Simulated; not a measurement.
These are the eigenvalues of the occupied orbitals of an atom or ion with whole-number occupations (eV). All-electron calculation, Dirac Kohn-Sham, PBE, spin-unpolarised, spherical densities, finite nucleus; Fermi nuclear charge, rms radius of each element as measured or else 0.836 A^(1/3) + 0.57 fm. Program: a radial shooting solver on a logarithmic mesh with Libxc functionals.

1s1/2: -93042.28
2s1/2: -16784.29
2p1/2: -16142.19
2p3/2: -13686.09
3s1/2: -4078.531
3p1/2: -3786.094
3p3/2: -3234.290
3d3/2: -2753.594
3d5/2: -2637.055
4s1/2: -953.9799
4p1/2: -825.8606
4p3/2: -688.9702
4d3/2: -480.1953
4d5/2: -454.6477
4f5/2: -183.1511
5s1/2: -178.4500
4f7/2: -177.1734
5p1/2: -133.3059
5p3/2: -106.1843
5d3/2: -42.4504
5d5/2: -39.0013
6s1/2: -23.6363
6p1/2: -13.8042
6p3/2: -10.9984
6f5/2: -0.3664
6f7/2: -0.3664

Which element is it, and in what charge state? The configuration may be excited. Open shells, if any, are shared by 2j + 1.

Answer. Z = 84, polonium, charge 0: Po in [Hg] 6p3 6f1. The list shows which subshells hold electrons but not how many an open one holds; the 1s level, -3419.2 hartree, gives Z - s = 82.7 by -(Z - s)^2/2, which with screening and relativity narrows Z to a few neighbours, and the depths of the outer levels then fix element, charge and occupations together.

Timing: the calculation behind this needed 0.36 s on one thread (processor not recorded).
